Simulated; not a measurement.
Calculated with an electronic-structure code (gas phase, PBE0-D4/def2-TZVP geometries, no zero-point term in ΔE). CCSD(T)/CBS adds triple-zeta CCSD(T) − MP2 to the extrapolated MP2 energy (def2 sets, frozen cores). DFT in def2-TZVPP. Each species was taken in one conformer, which may not be the lowest.

`O[SiH2]B(O)F` + `C=[C](O)[AlH2]` → `C=[C]([AlH2])[SiH2]O` + `OB(O)F`  (redistribution)

```tsv
level	ΔE (eV)	difference from CCSD(T)/CBS
revPBE-D4	-2.11	0.31
r2SCAN-D4	-2.31	0.11
PBE0-D4	-2.27	0.15
ωB97X-V	-2.28	0.14
B2PLYP	-2.36	0.06
PBE-QIDH	-2.43	-0.01
PBE	-2.06	0.36
revPBE	-2.03	0.39
BLYP	-2.10	0.32
CAM-B3LYP	-2.30	0.12
CCSD/def2-SVP	-2.52	-0.10
CCSD(T)/def2-SVP	-2.49	-0.07
SCS-MP2/def2-TZVPP	-2.49	-0.07
MP2/def2-QZVPP	-2.54	-0.12
HF/CBS(def2)	-2.57	-0.15
CCSD/CBS(def2)	-2.45	-0.03
CCSD(T)/CBS	-2.42	0
```

Question: What do rigid-rotor, harmonic-oscillator terms from PBE0-D4/def2-TZVP frequencies (298.15 K, 1 bar) make of the CCSD(T)/CBS value? (An estimate is asked.)

Answer: Computed: ΔZPE = +0.03 eV, ΔH = -2.40 eV, ΔS = -11 J/(mol·K), ΔG = -2.37 eV. Modes under 50 cm⁻¹ make the entropy rough.

Largest T1 diagnostic among the species: 0.013.

From PBE to PBE0 (25 % exact exchange), in def2-TZVPP and without D4, ΔE moves by −0.18 eV. Leaving LDA and LC-ωPBE aside and taking each functional with its dispersion term where it has one, the values, not all of them listed here, spread over 0.38 eV, from BHLYP-D4 to PBE-D4. LDA lies −0.05 eV from PBE without D4.

CCSD(T)/CBS has its own doubt, a few kJ/mol and more with outer-core shells, so smaller differences from it don't rank the levels.

Wall-clock times of runs on species here (6 to 12 atoms): revPBE-D4/def2-TZVPP single point (4 runs), 1 to 2.3 s each; LC-wPBE/def2-TZVPP single point (3 runs), 2.4 to 3 s each; wB97X-V/def2-TZVPP single point (4 runs), 3.3 to 9.5 s each; PBE0-D4/def2-TZVP vibrational analysis (4 runs), 36 s to 2.9 min each. They ran on 2 to 4 threads of Arm Neoverse V2 (where recorded). Some hosts were shared, so the times are rough. The program was a development build.
